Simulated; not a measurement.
Problem. These are the eigenvalues of the occupied orbitals of an atom or ion with whole-number occupations (eV). Calculated with a radial shooting solver on a logarithmic mesh with Libxc functionals: non-relativistic Kohn-Sham, PBE, spin-polarised, spherical densities, point nucleus.

1s down: -115992.7
1s up: -115992.7
2s up: -21550.75
2s down: -21550.48
2p up: -20943.01
2p down: -20942.85
3s up: -6568.830
3s down: -6564.874
3p up: -6268.731
3p down: -6265.160
3d up: -5709.624
3d down: -5707.094
4s up: -2657.993
4s down: -2654.508
4p up: -2515.735
4p down: -2512.206
4d up: -2251.491
4d down: -2247.759
4f up: -1888.932
4f down: -1884.453

Which element is it, and in what charge state? The configuration may be excited. Open shells, if any, are filled with parallel spins first.

Solution. Z = 98, californium, charge +40: Cf40+ in [Kr] 4d10 4f12. The list shows which subshells hold electrons but not how many an open one holds; the 1s level, -4262.7 hartree, gives Z - s = 92.3 by -(Z - s)^2/2, which with screening narrows Z to a few neighbours, and the depths of the outer levels then fix element, charge and occupations together.

Timing: the calculation behind this took 0.19 s of wall time on one thread (processor not recorded).
